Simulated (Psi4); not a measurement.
Psi4 was given this input:
```
memory 2 GB

molecule mol {
1 2
C     0.000000    0.000000    0.000000
}

set {
  basis 6-31g
  reference uks
}

energy('wb97x-v')
print_variables()
```

**Question.** What does this run give for the number of basis functions, <S^2>, total energy?

**Answer.** 
```
Quantity                           Value
-------------------------  -------------
number of basis functions              9
<S^2>                              0.750
total energy               -1018.2424 eV
```

These values belong to the state on which the SCF converged, which isn't shown to be the lowest.
